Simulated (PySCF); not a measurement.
PySCF input (M06-2X/def2-TZVPD):

```python
from pyscf import gto, scf, dft

mol = gto.M(
    atom='''
    C    -1.53205364    0.20257024   -0.14305090
    C    -0.28429961   -0.60302195   -0.43480318
    N     0.84794030   -0.05271356    0.13938803
    C     1.79065501    0.38217537    0.69526916
    H    -1.49562287    1.27735800   -0.43847381
    H    -1.77492695    0.19674215    0.92748200
    H    -2.38894340   -0.24060284   -0.66361594
    H    -0.12189952   -0.75484431   -1.50559893
    ''',
    basis='def2-tzvpd',
    charge=-1,
    spin=0,
    verbose=4,
)

mf = dft.RKS(mol, xc='m062x').density_fit(auxbasis='def2-universal-jkfit')
mf.grids.level = 4
mf.conv_tol = 1e-9
mf.max_cycle = 100
mf.max_memory = 1500
mf.kernel()
if not mf.converged:
    mf = mf.newton()
    mf.kernel(mf.make_rdm1())
mf.analyze()
```

End of the output:

```
Extra cycle  E= -171.396382602221  delta_E= -7.9e-12  |g|= 2.47e-06  |ddm|= 9.82e-05
converged SCF energy = -171.396382602221
**** SCF Summaries ****
Total Energy =                        -171.396382602220797
Nuclear Repulsion Energy =              97.693895048361739
One-electron Energy =                 -429.464971571176648
Two-electron Energy =                  160.374693920594098
Two-electron Coulomb Energy =          185.089339459775914
DFT Exchange-Correlation Energy =      -24.714645539181806
HOMO-LUMO gap [eV] =                     4.550775225547622
**** MO energy ****
MO #1   energy= -14.5755892988346  occ= 2
MO #2   energy= -10.3535865466237  occ= 2
MO #3   energy= -10.3397010210246  occ= 2
MO #4   energy= -10.3259296921477  occ= 2
MO #5   energy= -0.840458560142537 occ= 2
MO #6   energy= -0.655745142063623 occ= 2
MO #7   energy= -0.548695766854102 occ= 2
MO #8   energy= -0.366167121980212 occ= 2
MO #9   energy= -0.303713976028105 occ= 2
MO #10  energy= -0.294075283524081 occ= 2
MO #11  energy= -0.257555982036461 occ= 2
MO #12  energy= -0.231391839349851 occ= 2
MO #13  energy= -0.173063883715821 occ= 2
MO #14  energy= -0.165815192919681 occ= 2
MO #15  energy= -0.007715252127241 occ= 2
MO #16  energy= 0.159522654174293  occ= 0
MO #17  energy= 0.184529951423412  occ= 0
MO #18  energy= 0.20422592918609   occ= 0
MO #19  energy= 0.231964716199298  occ= 0
MO #20  energy= 0.238188107026825  occ= 0
MO #21  energy= 0.256670619139321  occ= 0
MO #22  energy= 0.263141788896784  occ= 0
MO #23  energy= 0.278662308570864  occ= 0
MO #24  energy= 0.285362285042586  occ= 0
MO #25  energy= 0.295383561848397  occ= 0
MO #26  energy= 0.299743779375696  occ= 0
MO #27  energy= 0.316771870007751  occ= 0
MO #28  energy= 0.349103810338405  occ= 0
MO #29  energy= 0.358231392743058  occ= 0
MO #30  energy= 0.377817822913712  occ= 0
MO #31  energy= 0.382519311730323  occ= 0
MO #32  energy= 0.385340536680915  occ= 0
MO #33  energy= 0.398051287282253  occ= 0
MO #34  energy= 0.40485175417231   occ= 0
MO #35  energy= 0.413900681681534  occ= 0
MO #36  energy= 0.438543625759714  occ= 0
MO #37  energy= 0.446122658147909  occ= 0
MO #38  energy= 0.450228602508708  occ= 0
MO #39  energy= 0.456471491627095  occ= 0
MO #40  energy= 0.460048058277387  occ= 0
MO #41  energy= 0.466517854550052  occ= 0
MO #42  energy= 0.4722461848268    occ= 0
MO #43  energy= 0.488041885394689  occ= 0
MO #44  energy= 0.498640217533647  occ= 0
MO #45  energy= 0.515003686038352  occ= 0
MO #46  energy= 0.522058890622264  occ= 0
MO #47  energy= 0.52624933152439   occ= 0
MO #48  energy= 0.535447178208476  occ= 0
MO #49  energy= 0.54406991388721   occ= 0
MO #50  energy= 0.552427958371368  occ= 0
MO #51  energy= 0.562908109168549  occ= 0
MO #52  energy= 0.568459704355354  occ= 0
MO #53  energy= 0.578045160053239  occ= 0
MO #54  energy= 0.584873675029033  occ= 0
MO #55  energy= 0.600851514911753  occ= 0
MO #56  energy= 0.615963701946946  occ= 0
MO #57  energy= 0.633201769976664  occ= 0
MO #58  energy= 0.652005223323144  occ= 0
MO #59  energy= 0.667244900452539  occ= 0
MO #60  energy= 0.678553592253018  occ= 0
MO #61  energy= 0.683558716028429  occ= 0
MO #62  energy= 0.724274803169365  occ= 0
MO #63  energy= 0.753608208916142  occ= 0
MO #64  energy= 0.779074874554956  occ= 0
MO #65  energy= 0.789870102243427  occ= 0
MO #66  energy= 0.81591477068787   occ= 0
MO #67  energy= 0.851048459152239  occ= 0
MO #68  energy= 0.867208784490802  occ= 0
MO #69  energy= 0.879376266688609  occ= 0
MO #70  energy= 0.89893077809204   occ= 0
MO #71  energy= 0.918370074434203  occ= 0
MO #72  energy= 0.939864197912035  occ= 0
MO #73  energy= 0.953836634356225  occ= 0
MO #74  energy= 0.982799201924771  occ= 0
MO #75  energy= 1.00830247114301   occ= 0
MO #76  energy= 1.02785518272267   occ= 0
MO #77  energy= 1.0542251238424    occ= 0
MO #78  energy= 1.07291157967529   occ= 0
MO #79  energy= 1.11814935694757   occ= 0
MO #80  energy= 1.12386893415343   occ= 0
MO #81  energy= 1.16479059504125   occ= 0
MO #82  energy= 1.19888674045546   occ= 0
MO #83  energy= 1.23766826472472   occ= 0
MO #84  energy= 1.25178195249982   occ= 0
MO #85  energy= 1.26563354560225   occ= 0
MO #86  energy= 1.28520502487024   occ= 0
MO #87  energy= 1.30988364713881   occ= 0
MO #88  energy= 1.34671233420298   occ= 0
MO #89  energy= 1.37268558984372   occ= 0
MO #90  energy= 1.41816278035133   occ= 0
MO #91  energy= 1.44702158078676   occ= 0
MO #92  energy= 1.46944293031313   occ= 0
MO #93  energy= 1.55427325173203   occ= 0
MO #94  energy= 1.5695888891645    occ= 0
MO #95  energy= 1.59573399871645   occ= 0
MO #96  energy= 1.67845012846101   occ= 0
MO #97  energy= 1.70117716975222   occ= 0
MO #98  energy= 1.84355850007198   occ= 0
MO #99  energy= 1.84793247636846   occ= 0
MO #100 energy= 1.89536459852264   occ= 0
MO #101 energy= 1.93473202871283   occ= 0
MO #102 energy= 1.98034302753367   occ= 0
MO #103 energy= 1.99686741161976   occ= 0
MO #104 energy= 2.02224951739835   occ= 0
MO #105 energy= 2.03245239517173   occ= 0
MO #106 energy= 2.05877053234221   occ= 0
MO #107 energy= 2.09812999450369   occ= 0
[...]
```
